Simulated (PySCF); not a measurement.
Ligands exchanged one at a time, Sn Cl-OCH3. Gas-phase values, no solvent. One relaxed conformer stands for each flexible species; it need not be the lowest. Strings in code marks are SMILES.

The brightest of the four lowest singlets (TDA) from two functionals at the same geometries (PBE0-D3(BJ)/def2-SVP), both in PySCF: PBE-D3(BJ)/def2-TZVP and TPSSh-D3(BJ)/def2-TZVP. Excitations are Tamm–Dancoff values on a coarser integration grid. The basis has no diffuse functions, so Rydberg states are missing or too high.

```tsv
species	PBE-D3(BJ)/def2-TZVP (eV)	TPSSh-D3(BJ)/def2-TZVP (eV)
1 of 4 Cl replaced by OCH3 (`C[O][Sn]([Cl])([Cl])[Cl]`)	4.36	4.87
2 of 4 Cl replaced by OCH3 (`C[O][Sn]([Cl])([Cl])[O]C` (C–O–Sn–Cl torsion 65°, Cl–Sn–O–C torsion -168°))	4.49	5.03
3 of 4 Cl replaced by OCH3 (`C[O][Sn]([Cl])([O]C)[O]C`)	4.71	5.28
```

Over these rows, drawn at random from the members with no instability flagged (it was tested for open shells, ions and some series alone), PBE minus TPSSh-D3(BJ): mean -0.54 eV, from -0.57 eV to -0.51 eV.
